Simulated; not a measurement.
`B[SiH](N)Cl` → `BN` + `[SiH]Cl` at 600 K and 1 bar (silylene formation by 1,1-elimination).

Gas-phase electronic energies from the program, PBE0-D4/def2-TZVP geometries. CBS: MP2 limit from def2 TZ/QZ plus the TZ coupled-cluster correction, frozen cores. This one scheme is used for every species. One conformer a species, not always the lowest. Close contacts that the SMILES don't draw, and that count in the energies: Cl···B 2.18 Å in `B[SiH](N)Cl`.

| species | CCSD(T)/CBS energy (Eh) | H − E (kJ/mol) | S (J/(mol·K)) |
| --- | --- | --- | --- |
| `B[SiH](N)Cl` | -831.40661 | 209.0 | 410.5 |
| `BN` | -81.93499 | 155.9 | 270.2 |
| `[SiH]Cl` | -749.43948 | 44.3 | 282.6 |

H − E and S are ideal-gas, rigid-rotor, harmonic terms from PBE0-D4/def2-TZVP, for one conformer and one mirror image of each species. 1 Eh = 2625.50 kJ/mol, R = 8.31446 J/(mol·K).

Problem. By hand: ΔE, ΔH, ΔS and ΔG.

Solution. ΔE = (-81.93499) + (-749.43948) − (-831.40661) = 0.03214 Eh = 84.4 kJ/mol. Δ(H − E) = 155.9 + 44.3 − 209.0 = -8.8, so ΔH = 75.6 kJ/mol. ΔS = 270.2 + 282.6 − 410.5 = 142.3 J/(mol·K). ΔG = 75.6 − 600 × (142.3)/1000 = -9.8 kJ/mol.

Problem. By hand: the equilibrium constant, and the temperature at which ΔG would vanish if ΔH and ΔS stayed fixed.

Solution. log₁₀ K = −ΔG/(RT ln 10) = 0.9. ΔG = 0 at ΔH/ΔS = 531 K.

The number of gas molecules changes by +1, which sets the sign of ΔS. A doubt of 5 kJ/mol in ΔE shifts log₁₀ K by 0.4 here. Other conformers and mirror images would add mixing entropy, several J/(mol·K) or more a flexible species. These are equilibria of isolated gas molecules and say nothing of rates. Largest T1 diagnostic: 0.013 (customary marks: 0.02 for closed shells, 0.045 for open ones).

Wall times of runs on species here (3 to 9 atoms): PBE0-D4/def2-TZVP relaxation (3 runs), 3.3 to 35 s each; PBE0-D4/def2-TZVP vibrational analysis (3 runs), 9 to 88 s each. They ran on 2 threads of AMD EPYC 9B14 (where recorded). Some hosts were shared, and the program was a development build.
